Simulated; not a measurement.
Reactions of C3H9AlSi, SMILES `[CH3][Al]1[CH2]C[SiH2]1`.

Gas-phase electronic energies from the program, PBE0-D4/def2-TZVP geometries. CCSD(T)/CBS is the MP2 limit (def2-TZVPP, def2-QZVPP) plus CCSD(T) − MP2 in def2-TZVPP, frozen cores. This one scheme is used for every species. Functionals use def2-TZVPP. Triplets are unrestricted, without spin–orbit coupling. Elements past krypton have def2 core potentials. For Y outer-core shells are correlated without core-valence functions, which leaves a few kJ/mol of doubt a bond. One conformer a species, not always the lowest.

| reaction | ωB97M-V (eV) | B2PLYP (eV) | r2SCAN-D4 (eV) | HF/CBS(def2) (eV) |
| --- | --- | --- | --- | --- |
| `[CH3][Al]1[CH2]C[SiH2]1` + `[F][Y]([F])[Cl]` → `[Cl][Al]1[CH2]C[SiH2]1` + `[CH3][Y]([F])[F]` | 0.85 | 0.85 | 0.85 | 0.98 |
| `[CH3][Al]1[CH2]C[SiH2]1` → `C/[C]([AlH2])=C\[SiH3]` | 0.76 | 0.66 | 0.86 | 0.29 |
| `[CH3][Al]1[CH2]C[SiH2]1` + `CC(N)F` → `CNC(C)F` + `[CH2]1C[SiH2][AlH]1` | 0.79 | 0.79 | 0.82 | 0.68 |
| `[CH3][Al]1[CH2]C[SiH2]1` → `[CH2]1C[SiH2][AlH]1` + `[CH2]` (triplet) | 5.03 | 4.91 | 4.80 | 3.40 |

(1) Give the CCSD(T)/CBS values in the same order. (Best estimate.)

Largest T1 diagnostic: 0.015, for `[CH3][Y]([F])[F]`.

Results:

(1) Computed: 0.86, 0.73, 0.79, 5.00 eV.

Wall-clock times of runs on species here (3 to 14 atoms): PBE0-D4/def2-TZVPP single point (9 runs), 0.5 to 4.5 s each; CCSD(T)/def2-TZVPP single point (9 runs), 1 s to 13 min each. They ran on 2 to 4 threads of various AMD EPYC, Arm Neoverse and Intel Xeon processors (where recorded). Some hosts were shared, and the program was a development build.
